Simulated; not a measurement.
The numbers below are computed, except where a source is named.
The radium ion Ra74+, 14 electrons, occupied as [Ne] 3s2 3p2.

Level of theory: Dirac Kohn-Sham, relativistic LDA (MacDonald-Vosko exchange, VWN5 correlation), spin-unpolarised, spherical densities, finite nucleus; open shells fill j = l - 1/2 first; Fermi nuclear charge, rms radius 5.7211 fm (a radial shooting solver on a logarithmic mesh with Libxc functionals).

Energy parts (eV):
| part | energy |
|---|---|
| total | -486488.25 |
| kinetic | 610010.60 |
| electron-nucleus | -1131161.75 |
| Hartree | 38393.18 |
| exchange-correlation | -3730.27 |

Orbitals (lengths in bohr, moments of r in powers of bohr; r(max) is where P^2 peaks):
| orbital | occ. | eigenvalue (eV) | r(max) |
|---|---|---|---|
| 1s1/2 | 2 | -109949.2 | 0.008835 |
| 2s1/2 | 2 | -25494.65 | 0.05187 |
| 2p1/2 | 2 | -24904.21 | 0.03736 |
| 2p3/2 | 4 | -21801.49 | 0.04561 |
| 3s1/2 | 2 | -10327.61 | 0.1401 |
| 3p1/2 | 2 | -10113.28 | 0.1291 |
| 3p3/2 | 0 | -9267.949 | 0.1435 |

The highest occupied level is 3p1/2 at -10113.3 eV. Summed over all electrons, <r^2> = 0.1246 bohr^2, which gives a Langevin (diamagnetic) susceptibility term of -0.0987 x 10^-6 cm^3/mol.

Run time: the run behind this took 0.07 s of wall time on one thread (processor not recorded).
